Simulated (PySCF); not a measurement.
Results of a calculation; reference values are marked as such.
# SiGe2H7O3

SiGe2H7O3 is a small molecule (built as: Si site whose three back bonds go to OGeH3, OGeH3, H; end group O), neutral, doublet. The structure, one conformer, was relaxed in the gas phase by PBE0-D3(BJ)/def2-SVP. No frequency run checks that it is a minimum.

SMILES: [O][SiH]([O][GeH3])[O][GeH3]

Coordinates in Å:
```
Si1    -0.935    0.592   -0.678
O2     -0.150   -0.795   -0.261
Ge3    -0.784   -2.332    0.409
O4      0.136    1.819   -0.551
Ge5     1.786    1.866    0.145
O6     -2.311    0.768    0.280
H7     -1.565    0.565   -2.026
H8     -2.005   -2.761   -0.422
H9      0.373   -3.330    0.270
H10    -1.160   -2.097    1.880
H11     1.725    1.362    1.597
H12     2.704    0.984   -0.716
H13     2.197    3.343    0.080
```

EPR values by unrestricted B3LYP, IGLO-III on O Si, def2-TZVP-core on Ge, pcH-1 on H (-core: s and p functions uncontracted, three tight s functions added).

Question: Predict g and the largest hyperfine couplings. Where does the spin sit?

Answer: g = 2.0023, 2.0131, 2.0452. The spin sits on O6 (95 %, bonded to 1 Si) by Mulliken populations.
```json
{"atom": "O6", "isotope": "17O", "isotropic (MHz)": "-43.4", "dipolar, principal values (MHz)": "-261.2, 129.1, 132.1"}
{"atom": "H7", "isotope": "1H", "isotropic (MHz)": "110.0", "dipolar, principal values (MHz)": "-5.7, -1.0, 6.8"}
{"atom": "Si1", "isotope": "29Si", "isotropic (MHz)": "39.6", "dipolar, principal values (MHz)": "-4.1, 0.6, 3.5"}
{"atom": "O2", "isotope": "17O", "isotropic (MHz)": "-1.1", "dipolar, principal values (MHz)": "-6.2, 2.9, 3.2"}
{"atom": "H10", "isotope": "1H", "isotropic (MHz)": "0.2", "dipolar, principal values (MHz)": "-1.9, -1.7, 3.6"}
{"atom": "H8", "isotope": "1H", "isotropic (MHz)": "-0.1", "dipolar, principal values (MHz)": "-1.5, -1.5, 3.0"}
```

Question: How do the isotropic couplings move with BHandHLYP?

Answer: O6 -43.4 to -63.7 MHz, H7 110.0 to 74.8 MHz, Si1 39.6 to 42.9 MHz, O2 -1.1 to -2.0 MHz.

Hyperfine couplings lack scalar relativity, which matters from Cu on.

Run times: of two timed runs behind this (inputs of 13 atoms), the shorter took 9.7 min of wall time and the longer 12 min, on one thread of Arm Neoverse V2. The hosts were shared with other jobs, which can slow a run.
